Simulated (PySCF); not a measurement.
C$_{4}$H$_{8}$O, singlet, geometry from GFN2-xTB; PBE/6-31G, C-PCM(n-hexane) in PySCF.

The PySCF input:
```python
from pyscf import gto, scf, dft, solvent

mol = gto.M(
    atom='''
C     1.78786346    0.54460960   -0.26647939
C     0.83951259   -0.28602686    0.60204486
C    -0.53832909   -0.29984926   -0.02900577
C    -1.43563260    0.83652021    0.38967670
O    -0.87910135   -1.14642752   -0.81455058
H     2.79116483    0.52513269    0.15203241
H     1.45815961    1.57970869   -0.32267066
H     1.82423961    0.13841277   -1.27441945
H     1.21159444   -1.31018975    0.65534406
H     0.79190770    0.13531277    1.60666461
H    -0.89764646    1.78027411    0.35254759
H    -1.75304288    0.66921555    1.41782381
H    -2.31405228    0.88203116   -0.24833613
''',
    basis='6-31g',
    verbose=4,
)

mf = dft.RKS(mol)
mf.xc = 'pbe'
mf = mf.PCM()
mf.with_solvent.method = 'C-PCM'
mf.with_solvent.eps = 1.8819
mf.kernel()
```

What the program printed (banner, timings and long lists left out):

```
PySCF version 2.14.0

[INPUT] verbose = 4
[INPUT] num. atoms = 13
[INPUT] num. electrons = 40
[INPUT] charge = 0
[INPUT] spin (= nelec alpha-beta = 2S) = 0
[INPUT] symmetry False subgroup None
[INPUT] Mole.unit = angstrom
[INPUT] Symbol           X                Y                Z      unit          X                Y                Z       unit  Magmom
[INPUT]  1 C      1.787863460000   0.544609600000  -0.266479390000 AA    3.378572287517   1.029162988809  -0.503573064941 Bohr   0.0
[INPUT]  2 C      0.839512590000  -0.286026860000   0.602044860000 AA    1.586448873224  -0.540512429669   1.137699900102 Bohr   0.0
[INPUT]  3 C     -0.538329090000  -0.299849260000  -0.029005770000 AA   -1.017294544986  -0.566632980054  -0.054812961332 Bohr   0.0
[INPUT]  4 C     -1.435632600000   0.836520210000   0.389676700000 AA   -2.712952429497   1.580794094564   0.736382240124 Bohr   0.0
[INPUT]  5 O     -0.879101350000  -1.146427520000  -0.814550580000 AA   -1.661260787235  -2.166434034464  -1.539277510806 Bohr   0.0
[INPUT]  6 H      2.791164830000   0.525132690000   0.152032410000 AA    5.274537097218   0.992356963156   0.287299616958 Bohr   0.0
[INPUT]  7 H      1.458159610000   1.579708690000  -0.322670660000 AA    2.755522308803   2.985216780695  -0.609759175833 Bohr   0.0
[INPUT]  8 H      1.824239610000   0.138412770000  -1.274419450000 AA    3.447313248483   0.261562227442  -2.408303728319 Bohr   0.0
[INPUT]  9 H      1.211594440000  -1.310189750000   0.655344060000 AA    2.289581665646  -2.475899798712   1.238420790761 Bohr   0.0
[INPUT] 10 H      0.791907700000   0.135312770000   1.606664610000 AA    1.496488668934   0.255704076456   3.036156086931 Bohr   0.0
[INPUT] 11 H     -0.897646460000   1.780274110000   0.352547590000 AA   -1.696305966085   3.364230494554   0.666218390975 Bohr   0.0
[INPUT] 12 H     -1.753042880000   0.669215550000   1.417823810000 AA   -3.312770927819   1.264634107800   2.679298693787 Bohr   0.0
[INPUT] 13 H     -2.314052280000   0.882031160000  -0.248336130000 AA   -4.372925047125   1.666797325732  -0.469287272534 Bohr   0.0

nuclear repulsion = 177.262531109779
number of shells = 41
number of NR pGTOs = 142
number of NR cGTOs = 61
basis = 6-31g
ecp = {}

******** <class 'pyscf.solvent._attach_solvent.PCMRKS'> ********
method = PCMRKS
initial guess = minao
damping factor = 0
level_shift factor = 0
DIIS = <class 'pyscf.scf.diis.CDIIS'>
diis_start_cycle = 1
diis_space = 8
diis_damp = 0
SCF conv_tol = 1e-09
SCF conv_tol_grad = None
SCF max_cycles = 50
direct_scf = True
direct_scf_tol = 1e-13
XC library pyscf.dft.libxc version 7.1.2
    S. Lehtola, C. Steigemann, M. J. T. Oliveira, and M. A. L. Marques,  SoftwareX 7, 1–5 (2018)
XC functionals = pbe
    J. P. Perdew, K. Burke, and M. Ernzerhof,  Phys. Rev. Lett. 77, 3865 (1996)
    J. P. Perdew, K. Burke, and M. Ernzerhof,  Phys. Rev. Lett. 78, 1396 (1997)
    J. P. Perdew, K. Burke, and M. Ernzerhof,  Phys. Rev. Lett. 77, 3865 (1996)
    J. P. Perdew, K. Burke, and M. Ernzerhof,  Phys. Rev. Lett. 78, 1396 (1997)
radial grids:
    Treutler-Ahlrichs [JCP 102, 346 (1995); DOI:10.1063/1.469408] (M4) radial grids

becke partition: Becke, JCP 88, 2547 (1988); DOI:10.1063/1.454033
pruning grids: <function nwchem_prune>
grids dens level: 3
symmetrized grids: False
atomic radii adjust function: <function treutler_atomic_radii_adjust>
small_rho_cutoff = 0
******** <class 'pyscf.solvent.pcm.PCM'> (In testing) ********

WARN: PCM is an experimental feature. It is still in testing.
Features and APIs may be changed in the future.

lebedev_order = 29 (302 grids per sphere)
eps = 1.8819
frozen = False
Set gradient conv threshold to 3.16228e-05
Initial guess from minao.
tot grids = 149024
PCM E_diel = -0.000167973020778106
Solvent Energy = -0.000167973020778106
init E= -232.397224025003
  HOMO = -0.319005998327764  LUMO = -0.107060241176636  gap/eV = 5.76734
PCM E_diel = -0.0118391901424023
Solvent Energy = -0.0118391901424023
cycle= 1 E= -231.922729144138  delta_E= 0.474  |g|= 0.903  |ddm|= 3.25
  HOMO = -0.0123443230892502  LUMO = 0.0724523006233078  gap/eV = 2.30743
PCM E_diel = -0.0103729966803017
Solvent Energy = -0.0103729966803017
cycle= 2 E= -231.148443110089  delta_E= 0.774  |g|= 2.06  |ddm|= 4.49
  HOMO = -0.186792776133125  LUMO = -0.0267845286804766  gap/eV = 4.35405
PCM E_diel = -0.0063837883303702
Solvent Energy = -0.0063837883303702
cycle= 3 E= -232.067148357097  delta_E= -0.919  |g|= 0.379  |ddm|= 3.85
  HOMO = -0.195505491706034  LUMO = -0.0447275971750365  gap/eV = 4.10288
PCM E_diel = -0.0036054995320577
Solvent Energy = -0.0036054995320577
cycle= 4 E= -232.102149270159  delta_E= -0.035  |g|= 0.0665  |ddm|= 0.445
  HOMO = -0.194997222338054  LUMO = -0.0478182401896434  gap/eV = 4.00494
PCM E_diel = -0.00362456110871493
Solvent Energy = -0.00362456110871493
cycle= 5 E= -232.103119100124  delta_E= -0.00097  |g|= 0.0222  |ddm|= 0.0687
  HOMO = -0.191755400976556  LUMO = -0.0441112063941485  gap/eV = 4.01760
PCM E_diel = -0.00358995269302152
Solvent Energy = -0.00358995269302152
cycle= 6 E= -232.103248217445  delta_E= -0.000129  |g|= 0.00466  |ddm|= 0.0313
  HOMO = -0.192326521166702  LUMO = -0.0445390946568569  gap/eV = 4.02150
PCM E_diel = -0.00363898425822195
Solvent Energy = -0.00363898425822195
cycle= 7 E= -232.103254154306  delta_E= -5.94e-06  |g|= 0.000907  |ddm|= 0.0083
  HOMO = -0.192391018500316  LUMO = -0.0446194815389318  gap/eV = 4.02107
PCM E_diel = -0.00364157998517278
Solvent Energy = -0.00364157998517278
cycle= 8 E= -232.103254354874  delta_E= -2.01e-07  |g|= 0.000202  |ddm|= 0.00119
  HOMO = -0.192385988919593  LUMO = -0.0446069314578765  gap/eV = 4.02127
PCM E_diel = -0.00364079091538652
Solvent Energy = -0.00364079091538652
cycle= 9 E= -232.103254366319  delta_E= -1.14e-08  |g|= 3.28e-05  |ddm|= 0.000317
  HOMO = -0.192388186728518  LUMO = -0.0446078598905992  gap/eV = 4.02131
PCM E_diel = -0.00364100126366658
Solvent Energy = -0.00364100126366658
cycle= 10 E= -232.103254366612  delta_E= -2.93e-10  |g|= 1.29e-05  |ddm|= 5.94e-05
  HOMO = -0.192389315919999  LUMO = -0.0446086581964342  gap/eV = 4.02132
PCM E_diel = -0.00364117089547954
Solvent Energy = -0.00364117089547954
Extra cycle  E= -232.103254366533  delta_E= 7.85e-11  |g|= 2.27e-05  |ddm|= 3.98e-05
converged SCF energy = -232.103254366533
```
